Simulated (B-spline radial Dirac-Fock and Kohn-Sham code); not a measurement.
**Magnetic form factor of the 5d shell of Cf²⁹⁺**

System: the Cf²⁹⁺ ion, [Xe] 4f14 5d1.

Model: Dirac-Fock densities. Program: a radial finite-basis atomic code. ⟨j_K⟩ is the integral of the 5d radial density with the spherical Bessel function j_K(4πsr), s = sin θ/λ.

```csv
s (Å⁻¹),⟨j0⟩,⟨j2⟩,⟨j4⟩
0,1.0000,0.0000,0.0000
0.04,0.9942,0.0023,0.0000
0.05,0.9909,0.0036,0.0000
0.07,0.9822,0.0071,0.0000
0.09,0.9707,0.0117,0.0000
0.11,0.9565,0.0173,0.0001
0.14,0.9303,0.0275,0.0003
0.18,0.8870,0.0443,0.0007
0.23,0.8210,0.0691,0.0018
0.3,0.7119,0.1084,0.0049
0.38,0.5731,0.1545,0.0115
0.48,0.3977,0.2041,0.0252
0.61,0.1992,0.2409,0.0516
0.78,0.0314,0.2307,0.0928
1,-0.0311,0.1479,0.1312
1.27,0.0128,0.0381,0.1253
```

Radial moments of the shell: ⟨r²⟩ = 0.4971, ⟨r⁴⟩ = 0.3419, ⟨r⁶⟩ = 0.2973 in powers of bohr.

Values without a named source are computed, but for edge energies of neutral atoms, which are taken from tables.
